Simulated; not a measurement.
C₇H₉CoGeO₄⁺, that is Co(GeMe3)(CO)4 with one electron fewer. The state is a doublet with charge 1. Geometry r2SCAN-D4/def2-SVP, that of the neutral singlet; atoms count from 1.

| atom | x (Å) | y (Å) | z (Å) |
| --- | --- | --- | --- |
| Co1 | 0.304 | 1.664 | -0.416 |
| Ge2 | -0.125 | -0.684 | 0.171 |
| C3 | -1.053 | -1.563 | -1.313 |
| C4 | 1.581 | -1.587 | 0.509 |
| C5 | -1.240 | -0.756 | 1.780 |
| H6 | -1.251 | -2.613 | -1.043 |
| H7 | -0.439 | -1.547 | -2.226 |
| H8 | -2.014 | -1.070 | -1.523 |
| H9 | 2.225 | -1.557 | -0.382 |
| H10 | 2.114 | -1.119 | 1.350 |
| H11 | 1.385 | -2.642 | 0.763 |
| H12 | -0.739 | -0.264 | 2.628 |
| H13 | -2.210 | -0.267 | 1.609 |
| H14 | -1.422 | -1.810 | 2.045 |
| C15 | 0.616 | 3.361 | -0.841 |
| O16 | 0.818 | 4.457 | -1.115 |
| C17 | -1.463 | 1.687 | -0.514 |
| O18 | -2.614 | 1.708 | -0.579 |
| C19 | 1.194 | 0.893 | -1.738 |
| O20 | 1.774 | 0.397 | -2.601 |
| C21 | 1.040 | 1.655 | 1.194 |
| O22 | 1.519 | 1.655 | 2.242 |

Single mean-field runs in def2-TZVP are fitted with def2-universal-jkfit.

**Question.** Estimate the Mulliken populations from the PBE0/def2-TZVP orbitals of the program.

**Answer.** 
```json
{"atom": "Co1", "charge (e)": "0.29", "spin (α − β)": "1.01", "d electrons": "7.62"}
{"atom": "Ge2", "charge (e)": "0.09", "spin (α − β)": "-0.06", "d electrons": "–"}
{"atom": "C3", "charge (e)": "-0.38", "spin (α − β)": "0.00", "d electrons": "–"}
{"atom": "C4", "charge (e)": "-0.38", "spin (α − β)": "0.01", "d electrons": "–"}
{"atom": "C5", "charge (e)": "-0.38", "spin (α − β)": "0.00", "d electrons": "–"}
{"atom": "H6", "charge (e)": "0.18", "spin (α − β)": "0.00", "d electrons": "–"}
{"atom": "H7", "charge (e)": "0.16", "spin (α − β)": "0.00", "d electrons": "–"}
{"atom": "H8", "charge (e)": "0.17", "spin (α − β)": "0.00", "d electrons": "–"}
{"atom": "H9", "charge (e)": "0.17", "spin (α − β)": "0.00", "d electrons": "–"}
{"atom": "H10", "charge (e)": "0.17", "spin (α − β)": "0.00", "d electrons": "–"}
{"atom": "H11", "charge (e)": "0.18", "spin (α − β)": "0.00", "d electrons": "–"}
{"atom": "H12", "charge (e)": "0.16", "spin (α − β)": "0.00", "d electrons": "–"}
{"atom": "H13", "charge (e)": "0.17", "spin (α − β)": "0.00", "d electrons": "–"}
{"atom": "H14", "charge (e)": "0.18", "spin (α − β)": "0.00", "d electrons": "–"}
{"atom": "C15", "charge (e)": "0.08", "spin (α − β)": "-0.02", "d electrons": "–"}
{"atom": "O16", "charge (e)": "0.04", "spin (α − β)": "0.01", "d electrons": "–"}
{"atom": "C17", "charge (e)": "0.04", "spin (α − β)": "0.05", "d electrons": "–"}
{"atom": "O18", "charge (e)": "0.00", "spin (α − β)": "-0.02", "d electrons": "–"}
{"atom": "C19", "charge (e)": "0.00", "spin (α − β)": "-0.04", "d electrons": "–"}
{"atom": "O20", "charge (e)": "0.03", "spin (α − β)": "0.05", "d electrons": "–"}
{"atom": "C21", "charge (e)": "0.01", "spin (α − β)": "-0.03", "d electrons": "–"}
{"atom": "O22", "charge (e)": "0.03", "spin (α − β)": "0.04", "d electrons": "–"}
```
Mulliken values depend strongly on the basis.

**Question.** Where does the spin sit?

**Answer.** Summed by element: Co 1.01, Ge -0.06, C -0.03, H 0.00, O 0.09, of 1 unpaired in all. Largest on single atoms: Co1 1.01, Ge2 -0.06, O20 0.05.

**Question.** And the Mayer bond orders between heavy atoms (over 0.3)?

**Answer.** Co1–Ge2 0.49 (2.46 Å); Co1–C15 0.78 (1.78 Å); Co1–C17 0.89 (1.77 Å); Co1–C19 0.78 (1.77 Å); Co1–C21 0.79 (1.77 Å); Ge2–C3 1.01 (1.96 Å); Ge2–C4 1.00 (1.96 Å); Ge2–C5 1.01 (1.96 Å); C15–O16 2.42 (1.15 Å); C17–O18 2.38 (1.15 Å); C19–O20 2.39 (1.15 Å); C21–O22 2.39 (1.15 Å).
